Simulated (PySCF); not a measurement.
The multiplicity was assumed; other spin states weren't computed.

Delta-SCF ions had no search for a lower state. Excitations are Tamm–Dancoff values on a coarser integration grid. The basis has no diffuse functions, so Rydberg states are missing or too high.

Ga4O6 (charge 0, multiplicity 1)

Computed with ωB97X-D3(BJ)/def2-SVP // B3LYP-D3(BJ)/def2-SVP run with PySCF.

The HOMO is -10.66 eV. The dipole moment comes out as 0.00 D, the LUMO is -2.28 eV and the HOMO–LUMO gap comes out as 8.37 eV. The S1 excitation (TDA) is 3.51 eV, the S1 oscillator strength is 0.000 and the brightest of the four lowest singlets (TDA) is 4.04 eV. The vertical ionisation energy (Delta-SCF) comes out as 10.47 eV, the vertical electron affinity (Delta-SCF) is 2.24 eV and the total energy is -8149.5459 Ha. The cost comes out as roughly 12 core-minutes.

```xyz
10

Ga     0.9928     0.9883     0.9832
Ga     0.9834    -0.9901    -0.9908
Ga    -0.9909     0.9879    -0.9854
Ga    -0.9852    -0.9860     0.9930
O      2.1662    -0.0021    -0.0083
O      0.0021     2.1662    -0.0025
O      0.0083     0.0025     2.1662
O     -2.1662     0.0021     0.0083
O     -0.0021    -2.1662     0.0025
O     -0.0083    -0.0024    -2.1662
```
Charge 0, spin multiplicity 1.
